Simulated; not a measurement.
Values are calculated unless marked as measured or tabulated.
Xe IV, configuration [Kr] 4d10 5s2 5p3. Code: a radial shooting solver on a logarithmic mesh with Libxc functionals. Model: scalar-relativistic Kohn-Sham, PBEsol, spin-unpolarised, spherical densities, finite nucleus; Fermi nuclear charge, rms radius 4.7859 fm.

Local quantities along the radius. ELF = 1/(1 + alpha^2) is the electron localisation function; alpha = (tau - tau_W)/tau_unif compares the Pauli kinetic energy density with that of the uniform gas; r v_xc is r times the local exchange-correlation potential (hartree bohr); -r V(r) is the screened charge that the Kohn-Sham potential presents (atomic units); s = |grad rho|/(2 (3 pi^2)^(1/3) rho^(4/3)) is the reduced gradient. tau is taken from the large components.

r (bohr)	ELF	alpha	r v_xc	-r V(r)	s
0.001231	0.999	0.02360	-0.09225	53.68	0.7170
0.001421	0.999	0.02380	-0.1001	53.63	0.6745
0.001628	0.999	0.02414	-0.1088	53.57	0.6403
0.001881	0.999	0.02470	-0.1194	53.50	0.6096
0.002155	0.999	0.02543	-0.1308	53.42	0.5854
0.002488	0.999	0.02647	-0.1445	53.32	0.5644
0.002851	0.999	0.02776	-0.1590	53.22	0.5486
0.003292	0.999	0.02952	-0.1761	53.09	0.5358
0.003772	0.999	0.03166	-0.1941	52.96	0.5272
0.004356	0.999	0.03456	-0.2149	52.79	0.5217
0.004991	0.999	0.03809	-0.2364	52.61	0.5199
0.005764	0.998	0.04295	-0.2610	52.39	0.5216
0.006604	0.998	0.04900	-0.2858	52.16	0.5265
0.007626	0.997	0.05756	-0.3135	51.88	0.5356
0.008737	0.995	0.06858	-0.3406	51.57	0.5480
0.01009	0.993	0.08481	-0.3700	51.21	0.5654
0.01156	0.989	0.1066	-0.3976	50.82	0.5861
0.01335	0.981	0.1403	-0.4259	50.36	0.6125
0.0153	0.966	0.1879	-0.4509	49.87	0.6412
0.01767	0.934	0.2647	-0.4744	49.28	0.6739
0.0204	0.871	0.3844	-0.4942	48.63	0.7048
0.02337	0.764	0.5555	-0.5090	47.95	0.7248
0.02699	0.602	0.8132	-0.5211	47.14	0.7222
0.03093	0.448	1.110	-0.5309	46.29	0.6811
0.03572	0.344	1.382	-0.5446	45.31	0.5871
0.04092	0.320	1.457	-0.5690	44.29	0.4667
0.04726	0.375	1.292	-0.6160	43.13	0.3513
0.05414	0.488	1.024	-0.6780	41.94	0.2910
0.06253	0.625	0.7744	-0.7491	40.58	0.2859
0.07164	0.717	0.6286	-0.8103	39.18	0.3220
0.08273	0.752	0.5748	-0.8599	37.60	0.3848
0.09478	0.720	0.6235	-0.8871	36.00	0.4518
0.1095	0.605	0.8078	-0.8942	34.21	0.5072
0.1254	0.445	1.117	-0.8874	32.43	0.5070
0.1448	0.333	1.416	-0.8893	30.48	0.4157
0.1659	0.349	1.366	-0.9362	28.59	0.2872
0.1916	0.490	1.021	-1.032	26.57	0.2172
0.2196	0.651	0.7325	-1.123	24.64	0.2441
0.2536	0.749	0.5795	-1.188	22.60	0.3381
0.2905	0.755	0.5691	-1.196	20.71	0.4643
0.3355	0.642	0.7471	-1.140	18.77	0.6167
0.3875	0.369	1.308	-1.036	16.87	0.7047
0.4439	0.199	2.008	-0.9488	15.13	0.5548
0.5127	0.269	1.647	-1.022	13.46	0.2568
0.5873	0.543	0.9174	-1.138	11.95	0.1874
0.6783	0.738	0.5963	-1.234	10.42	0.2840
0.7771	0.765	0.5536	-1.266	9.103	0.4228
0.8975	0.692	0.6674	-1.225	7.872	0.5836
1.028	0.533	0.9367	-1.135	6.884	0.7256
1.188	0.345	1.378	-1.025	6.022	0.8034
1.361	0.275	1.624	-0.9541	5.382	0.7594
1.571	0.356	1.344	-0.9402	4.884	0.6873
1.8	0.539	0.9244	-0.9411	4.530	0.7331
2.079	0.682	0.6829	-0.9111	4.231	0.9358
2.382	0.695	0.6618	-0.8298	3.988	1.282
2.751	0.583	0.8460	-0.6785	3.743	1.881
3.151	0.366	1.316	-0.5299	3.553	2.817
3.64	0.137	2.512	-0.4444	3.451	4.574
4.17	0.033	5.428	-0.3738	3.375	7.780
4.816	0.005	14.77	-0.2593	3.260	14.98
5.517	0.000	46.34	-0.1536	3.154	30.69
6.372	0.000	197.4	-0.07549	3.075	73.91

On this mesh the ELF has minima near r = 0.041, 0.14, 0.44, 1.4 bohr, which separate the shells, and maxima near 0.0011 (1.00), 0.083 (0.75), 0.29 (0.76), 0.78 (0.77), 2.4 (0.70).

The calculation behind this needed 0.14 s of wall time on one thread of Arm Neoverse N1. The host was shared with other jobs.
